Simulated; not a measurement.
Results of a calculation; reference values are marked as such.
Dispersion coefficients C6 (hartree bohr^6) between ground-configuration atoms and ions, from the Casimir-Polder integral (3/pi) of alpha_A(iw) alpha_B(iw). Level of theory: non-relativistic Kohn-Sham, LB94 model potential, spin-polarised, spherical densities, point nucleus (a radial shooting solver on a logarithmic mesh with Libxc functionals). Response by self-consistent Sternheimer equations with the Hartree and adiabatic LDA kernel.

C6       Be     B+     C2+     N3+     O4+     F5+    Ne6+     Mg8+
Be    250.3
B+    81.65  28.86
C2+   36.45  13.50   6.499
N3+   19.39  7.401   3.637   2.064
O4+   11.54  4.503   2.246   1.289  0.8109
F5+   7.428  2.947   1.488  0.8607  0.5452  0.3684
Ne6+  5.064  2.037   1.038  0.6048  0.3851  0.2613  0.1860
Mg8+  2.663  1.093  0.5657  0.3333  0.2140  0.1462  0.1047  0.05944

Static polarisabilities (bohr^3): Be ([He] 2s2) 42.88, B+ ([He] 2s2) 10.93, C2+ ([He] 2s2) 4.357, N3+ ([He] 2s2) 2.168, O4+ ([He] 2s2) 1.234, F5+ ([He] 2s2) 0.7683, Ne6+ ([He] 2s2) 0.5108, Mg8+ ([He] 2s2) 0.2589. The combination rule 2 Ca Cb / ((alpha_b/alpha_a) Ca + (alpha_a/alpha_b) Cb) gives 1.288 for O4+-N3+, against 1.289 from the integral.

Run times: 8 timed runs behind this took 0.13 to 0.14 s of wall time each (median 0.13 s), on one thread (processor not recorded).
